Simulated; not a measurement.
Lu3+, configuration [Xe] 4f14.

Method: Dirac Kohn-Sham, Wu-Cohen GGA, spin-unpolarised, spherical densities, point nucleus; computed with a radial shooting solver on a logarithmic mesh with Libxc functionals.

Energy parts (Ry):
total: -29157.0343
kinetic: 32508.5447
electron-nucleus: -72386.8771
Hartree: 11322.0962
exchange-correlation: -600.7980

Orbitals (lengths in bohr, moments of r in powers of bohr; r(90%) holds 90 % of the orbital's charge):
orbital,occ.,eigenvalue (Ry),<r>,r(90%),<r^2>
1s1/2,2,-4644.045,0.01932,0.0351,0.0005121
2s1/2,2,-791.6419,0.08124,0.127,0.007860
2p1/2,2,-755.7106,0.06740,0.112,0.005641
2p3/2,4,-673.5587,0.07502,0.122,0.006850
3s1/2,2,-180.8865,0.2122,0.312,0.05159
3p1/2,2,-164.9911,0.2020,0.304,0.04753
3p3/2,4,-147.4699,0.2162,0.324,0.05424
3d3/2,4,-120.4783,0.1898,0.296,0.04236
3d5/2,6,-116.6531,0.1942,0.302,0.04421
4s1/2,2,-37.55972,0.4779,0.687,0.2582
4p1/2,2,-31.08899,0.4850,0.707,0.2681
4p3/2,4,-27.10028,0.5178,0.754,0.3053
4d3/2,4,-16.46188,0.5411,0.814,0.3402
4d5/2,6,-15.73412,0.5527,0.831,0.3548
5s1/2,2,-6.43952,1.166,1.68,1.530
5p1/2,2,-4.63615,1.299,1.90,1.911
5p3/2,4,-4.11445,1.401,2.05,2.224
4f5/2,6,-2.72311,0.7091,1.22,0.6580
4f7/2,8,-2.61070,0.7233,1.25,0.6873

The highest occupied level is 4f7/2 at -35.520 eV. The density falls to 0.001 e/bohr^3 at r = 3.06 bohr. Summed over all electrons, <r^2> = 31.89 bohr^2, which gives a Langevin (diamagnetic) susceptibility term of -25.3 x 10^-6 cm^3/mol.

Cost: the calculation behind this took 0.24 s (wall time) on one thread (processor not recorded).
